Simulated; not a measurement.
A geometry optimisation was started from the structure below. [B(OH)2]+, start shape: bent 90.

```xyz
5

B      0.2487     0.0000    -0.9611
O      1.3051     0.0000     0.0954
H      0.9734     0.0000     1.0069
O     -0.8078     0.0000     0.0954
H     -1.7193     0.0000    -0.2364
```
Charge +1, spin multiplicity 1.

**Question.** Describe the outcome of relaxing it with PBE-D3(BJ)/def2-TZVP, restricted as run.

**Answer.** After 11 energy evaluations the energy has fallen by 128.1 kcal/mol and the intended bonds are there, in a planar shape that is linear at boron, with the two bent O–H groups trans to each other. The end point (C2h): first-order saddle, 311i cm⁻¹. The lowest imaginary mode moves mainly H3, H5. The symmetry of the start probably held the run here.
Followed downhill from there, the structure relaxes by a further 0.88 kcal/mol and now the bonds are those of the previous point, with the hydrogens twisted out of the plane and O–B–O slightly bent, 172° (now against before: sorted bond angles differing by up to 8°). The end point (C2): minimum.

Final geometry:
Distances (Å): B1–O2 1.267, B1–O4 1.267, O2–H3 0.978, O4–H5 0.978; angles (°): O2–B1–O4 171.8, B1–O2–H3 132.3, B1–O4–H5 132.3.

Bonds are judged by distance (1.2 times the sum of covalent radii, 1.32 for bridging hydrogen, 1.5 where pieces are held stiffly; atoms across a flat four-ring of two O, N, S or halogen bridges, and doubly bridged s-block atoms, are not joined).
